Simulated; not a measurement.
Values are calculated unless marked as measured or tabulated.
Task: Species: Np4+. Configuration: [Xe] 4f14 5d10 5f3 6s1.75 6p6 7s0.25 (fractional occupations, a model configuration). Code: a radial shooting solver on a logarithmic mesh with Libxc functionals. Model: scalar-relativistic Kohn-Sham, PBE, spin-polarised, spherical densities, point nucleus; open shells are filled with parallel spins first (spin-orbit coupling, left out, can overturn this in heavy ions). Some entries of the table are withheld. Estimate them.

orbital,occ.,eigenvalue (hartree),<1/r> (bohr^-1),<r> (bohr)
1s up,1,-4383.133,125.5,0.01341
1s down,1,-4383.132,125.5,0.01341
2s up,1,-824.1812,29.57,0.05633
2s down,1,-824.1805,29.57,0.05633
2p up,3,-681.8042,24.49,0.05269
2p down,3,-681.8035,24.49,0.05269
3s up,1,-210.0069,10.88,0.1454
3s down,1,-209.9945,10.88,0.1454
3p up,3,-170.6159,9.458,0.1500
3p down,3,-170.6030,9.458,0.1500
3d up,5,-137.1562,8.764,0.1365
3d down,5,-137.1461,8.764,0.1365
4s up,1,-55.02816,4.751,0.3145
4s down,1,-55.01965,4.750,0.3145
4p up,3,-42.17367,4.163,0.3394
4p down,3,-42.16644,4.163,0.3394
4d up,5,-29.47990,3.761,0.3520
4d down,5,-29.47196,3.761,0.3520
4f up,7,-16.09989,3.419,0.3473
4f down,7,-16.08758,3.419,0.3473
5s up,1,-13.50171,2.148,0.6526
5s down,1,-13.46076,2.152,0.6516
5p up,3,-9.51026,1.850,0.7352
5p down,3,-9.45556,1.855,0.7336
5d up,5,-5.36347,1.541,0.8588
5d down,5,-5.29379,1.546,0.8566
6s up,1,-3.27653,0.9423,1.402
6s down,0.75,-3.19981,0.9366,1.409
6p up,3,-2.25399,0.7704,1.679
6p down,3,-2.19328,0.7622,1.694
5f up,3,-1.60813,1.036,1.258
5f down,0,-1.53141,1.030,1.270
6d up,0,-1.26274,(1),2.272
6d down,0,-1.22451,(2),2.296
7s up,0.25,-1.17001,0.4302,2.978
7s down,0,-1.13987,0.4297,2.981
7p up,0,-0.89880,0.3562,3.577
6f up,0,-0.59903,0.3198,3.972

Result: 
(1) 6d up <1/r> (bohr^-1): 0.5592
(2) 6d down <1/r> (bohr^-1): 0.5511

The run behind this took 0.4 s on one thread of Arm Neoverse V2. The host was shared with other jobs.
